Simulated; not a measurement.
Valence configurations of Bk3+ (all share [Rn]). Calculated with a radial shooting solver on a logarithmic mesh with Libxc functionals: scalar-relativistic Kohn-Sham, SCAN, spin-polarised, spherical densities, finite nucleus; open shells are filled with parallel spins first (spin-orbit coupling, left out, can overturn this in heavy ions); meta-GGA in the generalised Kohn-Sham scheme; Fermi nuclear charge, rms radius 5.82 fm (estimated from 0.836 A^(1/3) + 0.57 fm). Energies are relative to 5f8; eigenvalues in eV for spin up.

| valence | E (eV) | moment (Bohr magnetons) | e(5f) | e(6d) | e(7p) | e(7s) |
|---|---|---|---|---|---|---|
| 5f8 | 0.000 | 6 | -33.246 | - | - | - |
| 5f7.5 6d0.5 | 2.871 | 7 | -35.575 | -24.802 | - | - |
| 5f7.5 7p0.5 | 6.816 | 7 | -37.332 | - | -18.182 | - |
| 5f7 7p1 | 14.569 | 8 | -41.465 | - | -19.608 | - |
| 5f6.5 6d1 7p0.5 | 17.024 | 8 | -41.930 | -27.931 | -18.856 | - |
| 5f6 7s1 7p1 | 31.215 | 8 | -48.013 | - | -21.074 | -29.350 |
| 5f6 7p2 | 39.343 | 8 | -49.405 | - | -21.836 | - |
| 5f5 7s1 7p2 | 61.219 | 8 | -56.149 | - | -23.172 | -32.040 |

NIST lists [Rn] 5f8 as the ground configuration; this level of theory agrees among the configurations tried. The energies are those of spherical high-spin densities, not of single terms. No valid solution was reached for [Rn] 5f6 7s2; [Rn] 5f7 7s1.

Cost: 10 timed runs behind this (2 unconverged or failed) lasted 0.31 to 0.52 s of wall time each (median 0.34 s), on one thread (processor not recorded).
